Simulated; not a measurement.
Program: an electronic-structure code. Geometries: PBE0-D4/def2-TZVP. ΔE: electronic, gas phase. CBS: MP2 limit from def2 TZ/QZ plus the TZ coupled-cluster correction, frozen cores. For Se outer-core shells are correlated without core-valence functions, which leaves a few kJ/mol of doubt a bond. Scalar relativity is left out up to krypton. One conformer a species, not always the lowest. Close contacts that the SMILES don't draw, and that count in the energies: S···B 2.15 Å in `BCC(F)S`.

`B[Se]C(C)O` + `CC(F)S` → `BCC(F)S` + `CC(O)[SeH]`  (formal exchange of groups at a B–Se bond)

`B[Se]C(C)O`:

Cartesian coordinates in Å:
```
B -1.005 -1.994 -1.043
Se 0.147 -0.552 -1.435
C -0.004 0.510 0.256
C 1.363 0.926 0.729
O -0.766 1.657 0.058
H -1.549 -2.051 0.019
H -1.157 -2.822 -1.887
H -0.480 -0.186 0.955
H 1.853 1.552 -0.019
H 1.987 0.054 0.923
H 1.264 1.506 1.649
H -1.654 1.401 -0.206
```

`CC(F)S`:

Z-matrix (Å, degrees):
```
C
C 1 1.506
H 1 1.090 2 110.4
H 1 1.092 2 110.3 3 120.3
H 1 1.092 2 109.7 3 -120.3
F 2 1.384 1 108.6 3 176.4
S 2 1.800 1 114.3 3 -59.2
H 2 1.094 1 111.4 3 58.9
H 7 1.344 2 96.1 1 -45.3
```

`BCC(F)S`:

Z-matrix (Å, degrees):
```
B
S 1 2.147
C 1 1.621 2 84.5
H 1 1.198 2 108.0 3 -121.4
H 1 1.204 2 100.2 3 115.6
C 2 1.850 1 69.4 3 -22.6
H 2 1.346 1 93.9 3 70.4
H 3 1.094 1 111.7 2 -86.2
H 3 1.092 1 118.3 2 146.0
F 6 1.362 2 112.7 1 151.1
H 6 1.093 2 103.7 1 -91.5
```

`CC(O)[SeH]`:

Cartesian coordinates in Å:
```
C -0.733 0.457 -0.514
C 0.613 0.057 0.043
O 0.941 -1.277 -0.261
Se 0.723 0.288 1.982
H -0.966 1.494 -0.273
H -0.734 0.354 -1.606
H -1.520 -0.183 -0.111
H 1.392 0.742 -0.318
H 0.761 -1.420 -1.197
H -0.478 -0.513 2.255
```

```json
{"species": "`B[Se]C(C)O`", "SCS-MP2/def2-QZVPP energy (Eh)": "-2580.59863"}
{"species": "`CC(F)S`", "SCS-MP2/def2-QZVPP energy (Eh)": "-576.55682"}
{"species": "`BCC(F)S`", "SCS-MP2/def2-QZVPP energy (Eh)": "-601.91452"}
{"species": "`CC(O)[SeH]`", "SCS-MP2/def2-QZVPP energy (Eh)": "-2555.19984"}
```

(1) Work out ΔE.

Largest T1 diagnostic among the species: 0.013.

Results:

(1) ΔE = (-601.91452) + (-2555.19984) − (-2580.59863) − (-576.55682) = 0.04109 Eh = +107.9 kJ/mol. CCSD(T)/CBS gives +106.5 kJ/mol.

In def2-TZVPP, CCSD(T) changes the Hartree–Fock value by −30.1 kJ/mol (the triples alone add −3.3 kJ/mol) and MP2 changes it by −32.2 kJ/mol. The D4 term adds −3.6 kJ/mol with B3LYP and −1.6 kJ/mol with PBE0; it sums over pairs of atoms, weighted by their polarisabilities, and B3LYP, whose exchange is more repulsive, gets the larger term.

B3LYP here is the variant with VWN-RPA as its local correlation; programs differ in this.

Wall times of runs on species here (9 to 12 atoms): PBE0-D4/def2-TZVPP single point (4 runs), 2.2 to 7 s each on 2 to 4 threads; MP2/def2-QZVPP single point (4 runs), 16 to 46 s each on 2 to 4 threads; PBE0-D4/def2-TZVP relaxation (4 runs), 23 s to 4 min each on 2 to 4 threads; CCSD(T)/def2-TZVPP single point (4 runs), 1.8 to 5.7 min each on 2 to 4 threads; PBE0-D4/def2-TZVP vibrational analysis, 4.3 min on 2 threads. They ran on various Arm Neoverse and Intel Xeon processors. The hosts were shared, so the times are rough. The program was a development build.
